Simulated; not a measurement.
Results of a calculation; reference values are marked as such.
Species: Hs I. Configuration: [Rn] 5f14 6d6 7s2 (the NIST ground configuration).

Code: a radial shooting solver on a logarithmic mesh with Libxc functionals. Model: scalar-relativistic Kohn-Sham, HCTH/407, spin-polarised, spherical densities, point nucleus; open shells are filled with parallel spins first (spin-orbit coupling, left out, can overturn this in heavy ions).

Energy parts (hartree):
part                        energy
total                  -42644.4196
kinetic                 55480.4808
electron-nucleus      -112833.0860
Hartree                 15366.1585
exchange-correlation     -657.9728

Orbitals (lengths in bohr, moments of r in powers of bohr; r(90%) holds 90 % of the orbital's charge):
orbital  occ.  eigenvalue (hartree)  r(90%)
1s down     1             -6435.154  0.0198
1s up       1             -6435.154  0.0198
2s up       1             -1287.694  0.0693
2s down     1             -1287.690  0.0693
2p up       3             -986.4761  0.0717
2p down     3             -986.4724  0.0717
3s up       1             -341.3857   0.169
3s down     1             -341.3840   0.169
3p up       3             -260.7006   0.185
3p down     3             -260.6989   0.185
3d up       5             -209.0852   0.175
3d down     5             -209.0823   0.175
4s up       1             -95.33479   0.349
4s down     1             -95.33165   0.349
4p up       3             -69.22999   0.392
4p down     3             -69.22702   0.392
4d up       5             -49.56187   0.413
4d down     5             -49.55833   0.413
4f up       7             -30.72621   0.408
4f down     7             -30.72284   0.407
5s up       1             -23.67677   0.683
5s down     1             -23.66911   0.683
5p up       3             -15.09979   0.793
5p down     3             -15.09365   0.793
5d up       5              -8.07081   0.918
5d down     5              -8.06522   0.918
6s up       1              -3.91972    1.44
6s down     1              -3.88538    1.43
6p up       3              -1.77685    1.86
6p down     3              -1.70321    1.84
5f up       7              -1.62105    1.22
5f down     7              -1.60535    1.21
7s up       1              -0.31747    3.96
7s down     1              -0.24190    4.37
6d up       5              -0.23351    3.13
6d down     1              -0.13585    3.49
7p up       0              -0.05084    6.83

The highest occupied level is 6d down at -3.697 eV. The density falls to 0.001 e/bohr^3 at r = 4.61 bohr. Spin moment in Bohr magnetons: 4. For comparison, the ionisation energy in NIST's Atomic Spectra Database is 7.6 eV (semi-empirical). In exact Kohn-Sham theory the highest level is minus the ionisation energy, but local and semilocal functionals leave it too shallow, through self-interaction and a potential that decays too fast; potentials with the right tail come closer.

Cost: the run behind this needed 0.52 s of wall time on one thread (processor not recorded).
